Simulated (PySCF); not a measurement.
2,3,3,3-tetrafluoropropene, C₃H₂F₄.
Atom-mapped SMILES: `[CH2:1]=[C:2]([F:3])[C:4]([F:5])([F:6])[F:7]` (hydrogens: H8, H9 on C1)

Computed, not measured: PBE0-D3(BJ)/def2-SVP geometry optimisation, gas phase (PySCF).

Question: List the bond lengths, angles and torsions at this level.

Answer: 
```tsv
bond	length (Å)
C1=C2	1.325
C2–F3	1.326
C2–C4	1.507
C4–F5, C4–F6, C4–F7	1.332
C1–H8	1.091
C1–H9	1.089
```

Bonds in one row agree within 0.01 Å and their mean is given. A selection of angles:
```tsv
angle	degrees
C2–C1–H8	120.2
C2–C1–H9	119.9
H8–C1–H9	119.8
C1–C2–F3	123.3
C1–C2–C4	125.5
F3–C2–C4	111.3
C2–C4–F5	110.7
F5–C4–F6	107.6
```

Torsions: C1–C2–C4–F5 -120° (anticlinal).

Of the pairs four or more bonds apart, F7···H9 is among the closest relative to their van der Waals radii: 2.44 Å, 92 % of the sum of Bondi's values. The 2 C–C bonds span 1.325 Å (C1=C2, drawn double) to 1.507 Å (C2–C4, drawn single), a spread of 0.182 Å.

Point group: Cs (every atom within 0.08 Å of its image). PBE0-D3(BJ)/def2-SVP frequencies: not computed here.

Timing: the PBE0-D3(BJ)/def2-SVP geometry optimisation behind this (9 atoms in its input) took 68 s on one thread of Arm Neoverse N1, with a peak memory of 0.45 GiB. The host was shared, so the time is rough.
